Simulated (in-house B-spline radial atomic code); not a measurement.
Orbital energies and mean radii along the 49-electron series, configuration [Kr] 4d10 4f3. The effective charge is n√(-2ε), a non-relativistic measure. Computed with a radial B-spline atomic code at the basis-set limit: Dirac-Hartree-Fock, average of the configuration, finite nuclei.

```
  ion   Z  energy of 4s1/2 (Eh)  mean radius of 4s1/2 (bohr)  energy of 4d3/2 (Eh)  mean radius of 4d3/2 (bohr)  energy of 4p1/2 (Eh)  mean radius of 4p1/2 (bohr)  effective charge of 4s1/2
Po35+  84               -82.437                      0.35261               -63.101                      0.36981               -77.348                      0.35051                     51.361
At36+  85                -86.15                      0.34608                 -66.1                      0.36283               -80.937                      0.34376                     52.505
Rn37+  86               -89.955                      0.33975               -69.168                      0.35609               -84.617                      0.33722                     53.652
Fr38+  87               -93.855                      0.33359               -72.303                       0.3496               -88.391                      0.33087                     54.803
Ra39+  88                -97.85                      0.32761               -75.507                      0.34333               -92.259                      0.32471                     55.957
Ac40+  89               -101.94                      0.32178               -78.778                      0.33727               -96.222                      0.31872                     57.116
```

Problem. How does the screening of 4s1/2 change?

Solution. Z less the effective charge goes from 32.64 at Z = 84 to 31.88 at Z = 89; as the effective charge is taken from the energy by the non-relativistic formula, relativistic binding enters this too.

Cost: 6 timed runs behind this took 0.6 to 0.96 s of wall time each (median 0.85 s), on one thread (processor not recorded).
